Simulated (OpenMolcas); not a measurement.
## Tm3+: CASPT2 settings compared

```json
{
  "Program": "OpenMolcas",
  "Basis": "ANO-RCC-VQZP [9s8p6d4f3g2h]",
  "Scalar Hamiltonian": "DKH4, point nucleus",
  "Active space": "12 electrons in 7 orbitals (4f)",
  "State averaging": "2S+1 = 3 even, 21 roots (18 in the spin-orbit step); 2S+1 = 1 even, 9 roots kept (CI in the orbitals of an earlier block)",
  "Spin-orbit coupling": "state interaction with AMFI integrals over the reference wave functions, term energies averaged over their components"
}
```

Methods on the same reference wave functions:
A. CASSCF
B. SS-CASPT2, IPEA 0.6 Eh, real shift 0.3 Eh (closed shells correlated: 5s 5p)
C. XMS-CASPT2, IPEA 0.15 Eh, sigma2 regulariser 0.1 Eh (closed shells correlated: none)
D. XMS-CASPT2, IPEA 0 Eh, sigma1 regulariser 0.15 Eh (closed shells correlated: 5s 5p)

Energies in cm-1 above 4f12 3H6, the measured ground level; measured values from the list in Tchang-Brillet, Wyart, Meftah and Ait Mammar, Atoms 6, 52 (2018).

| Level | A | B | C | D | Measured |
| --- | --- | --- | --- | --- | --- |
| 4f12 3H6 | 0.0 | 0.0 | 0.0 | 0.0 | 0.0 |
| 4f12 3F4 [53 %] | 6541 | 5560 | 5990 | 5630 |  |
| 4f12 3H5 | 8065 | 8060 | 8060 | 8060 | 8217 |
| 4f12 3H4 [59 %] | 13063 | 12550 | 12750 | 12580 | 12547 |
| 4f12 3F3 | 16077 | 14420 | 15140 | 14560 | 14410 |
| 4f12 3F2 | 20109 | 18460 | 19170 | 18600 | 15090 |
| 4f12 1G4 [58 %] | 21716 | 21490 | 21550 | 21480 | 21174 |

Deviations, from unrounded energies. A percentage is the sum of absolute deviations over the sum of measured energies, with the sign that they share, or ± where signs differ.

```tsv
Against measurement	Levels	A	B	C	D
mean absolute deviation (cm-1)	5	1600	770	1100	830
fine structure of the ground term (%)	2	±3.2	±0.7	±1.7	±0.9
other terms of the ground configuration (%)	3	+14.3	+7.3	+10.2	+7.8
```

B lies closest to measurement on these levels and A furthest from it. The largest miss of B in the table is 4f12 3F2, by +3400 cm-1. The ranking rests on the paired levels alone, and a cruder setting can come out closer through cancelling errors.

Among B to D the level of the table that moves most is 4f12 3F3, by 720 cm-1 (lowest in B, highest in C).

The mean deviations of B to D differ by less than CASPT2's widest spread within a term (490 cm-1), so their order carries little weight.

From A to B the spin-free energies of the other terms of 4f12 shown, above 3H, scale by factors of 0.79 to 0.99.

The lowest spin-free term lies below A's lowest term by 1.100 hartree in B, 0.564 hartree in C, 1.118 hartree in D.

Notes on one computed level and its measured partner. Energies are in cm-1, with the miss, computed minus measured, in parentheses; the term weight is the lowest over the columns.

| Level | Measured | A | B | C | D | Term weight % | Paired by | Pair |
| --- | --- | --- | --- | --- | --- | --- | --- | --- |
| 4f12 3F2 | 15090 | 20109 (+5019) | 18460 (+3370) | 19170 (+4080) | 18600 (+3510) | 100 | name (listed term from a fit) | firm |

"Name" means that the configuration has one term of that name, and list and calculation one level of it with that J. This measured value was read from a digital text, not a scan. The spin-orbit step lacks a higher 1D term of 4f12, which would mix with 4f12 3F2 and lower it. The pairing is firm, so the calculation misses by this amount.

Term energies are means over components that CASPT2 splits; among the terms shown or strongly mixed into the levels shown the widest spread is 490 cm-1 (4f12 1G, B). Some high roots are left out of the spin-orbit mixing, which shifts the levels that they would mix with. Terms from blocks run as CI alone lack orbitals of their own. Some firmly paired levels miss their measured energy by over 15 % even with CASPT2 (concerns B, C, D). Measured partners are found by configuration, term and J, whatever the size of the miss. A level has none where the measured list used here lacks it or the names do not pair, as when under 55 % of the level is one term. A level without a partner can miss by more than the paired ones, and the real levels can be mixed otherwise than the computed ones. Levels of configurations outside the active space are missing.

The term weight is that of the spin-free term in the level, not the purity of its configuration. A share in square brackets marks a mixed level and gives the weight of the term that names it, the lowest over the columns.

Cost: 4 timed runs behind this needed 12 to 32 s of wall time each, on one thread (processor not recorded). Launch command: `OMP_NUM_THREADS=1 MOLCAS_MEM=2252 MOLCAS_PROJECT=a pymolcas a.inp > a.log`.
